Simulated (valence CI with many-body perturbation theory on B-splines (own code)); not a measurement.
**Db40+ in brief**

Computed by relativistic CI+MBPT: five valence electrons over a frozen Dirac-Fock core [Kr] 4d10 4f14, radial functions for each j: 9 s, 9 p, 8 d, 6 f, 3 g, 1 h, with the one-electron correlation potential Σ1, the two-electron term Σ2, the three-electron term Σ3, Breit, model QED; selected CI, second order for the rest (own B-spline code, finite nucleus).

The last digits are not significant, and no measured levels were compared; by estimate large intervals hold to a few tenths of a per cent, small ones and those within an open d or f shell to about a per cent. The list stops below the first excitations out of the core. The start configuration was taken from a lighter ion of the sequence.

Levels are named by their leading jj configuration (3d3/2^4 stands for four electrons in 3d with j = 3/2), which in mixed levels can hold well under half, so a name can repeat and another be missing.

Rates and lifetimes use the calculated energies. Strong lines usually hold to 10 to 20 %, long lifetimes can be off by a factor of two.

**Question.** What is the ground level?

**Answer.** (5s^2 5p1/2^2 5p3/2) J=3/2, composition 49 % 5s2 5p3 2P° + 27 % 5s2 5p3 2D° + 24 % 5s2 5p3 4S°, g = 1.343.

**Question.** Name the longest-lived excited levels whose lifetime is computed, and their main decay.

**Answer.** (5s^2 5p1/2 5p3/2^2) J=5/2 at 1377000 cm⁻¹ lives 52.9 ns, mostly by E2 to (5s^2 5p1/2^2 5p3/2) J=3/2; (5s^2 5p1/2 5p3/2^2) J=1/2 at 1420900 cm⁻¹ lives 31.2 ns, mostly by M1 to (5s^2 5p1/2^2 5p3/2) J=3/2; (5s^2 5p1/2 5p3/2^2) J=3/2 at 1344400 cm⁻¹ lives 23.1 ns, mostly by M1 to (5s^2 5p1/2^2 5p3/2) J=3/2.

**Question.** What is the ionisation energy?

**Answer.** 1519.3 eV.

**Question.** How well does LS coupling describe the low levels?

**Answer.** Among the lowest 9 levels the leading LS term, summed over configurations, holds 63 % on average. For single configurations the figures are 62 % in LS and 98 % in jj coupling. Terms mix most in the J = 5/2 level at 1465400 cm⁻¹, where the leading one holds 35 %.

**Question.** Where does the other parity begin?

**Answer.** At (5s^2 5p1/2^2 5d3/2) J=3/2, 1180400 cm⁻¹.

**Question.** Among levels below 2434100 cm⁻¹, which E1 lines absorb most strongly from the ground level?

**Answer.** to (5s 5p1/2^2 5p3/2^2) J=3/2 at 4.498 nm, f = 0.572; to (5s^2 5p1/2^2 5d5/2) J=5/2 at 6.824 nm, f = 0.562; to (5s 5p1/2^2 5p3/2^2) J=5/2 at 4.714 nm, f = 0.199.

Time and hardware: the calculation behind this took 4.2 min on one thread of Arm Neoverse N1. The host was shared, so the time is rough.
